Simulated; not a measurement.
`O[Si]1([SeH])CN1` + `[F][Ga]([F])[Cl]` → `O[Si]1(Cl)CN1` + `[F][Ga]([F])[SeH]`  (redistribution)

Computed with an electronic-structure code on PBE0-D4/def2-TZVP structures; ΔE is electronic, products minus reactants. CCSD(T)/CBS adds triple-zeta CCSD(T) − MP2 to the extrapolated MP2 energy (def2 sets, frozen cores). DFT in def2-TZVPP. B3LYP here is the variant with VWN-RPA as its local correlation; programs differ in this. For Ga, Se outer-core shells are correlated without core-valence functions, which leaves a few kJ/mol of doubt a bond. Scalar relativity is left out up to krypton. One conformer a species, not always the lowest.

Task: Is it downhill or uphill in electronic energy at CCSD(T)/CBS, and by how much? (Estimate.)

Result: the program gave: Downhill: ΔE = -9.0 kcal/mol.

Task: What do these levels give: r2SCAN-D4, PBE0-D4, B3LYP-D4, ωB97M-V, r2SCAN, B3LYP, CCSD/def2-TZVPP, CCSD(T)/def2-TZVPP, HF/def2-QZVPP, HF/CBS(def2), MP2/CBS(def2), CCSD/CBS(def2)? (Best estimate.)

Result: The calculation gave: r2SCAN-D4 -9.2, PBE0-D4 -8.7, B3LYP-D4 -9.4, ωB97M-V -9.1, r2SCAN -9.2, B3LYP -9.8, CCSD/def2-TZVPP -8.3, CCSD(T)/def2-TZVPP -8.2, HF/def2-QZVPP -8.4, HF/CBS(def2) -8.4, MP2/CBS(def2) -9.0, CCSD/CBS(def2) -9.1 kcal/mol.

Largest T1 diagnostic among the species: 0.014.

Wall times of runs on species here (4 to 10 atoms): PBE0-D4/def2-TZVPP single point (4 runs), 1.7 to 4.2 s each on 2 to 4 threads; PBE0-D4/def2-TZVP vibrational analysis (2 runs), 40 s to 2.5 min each on 2 threads. They ran on various AMD EPYC and Arm Neoverse processors. The hosts were shared, and the program was a development build.
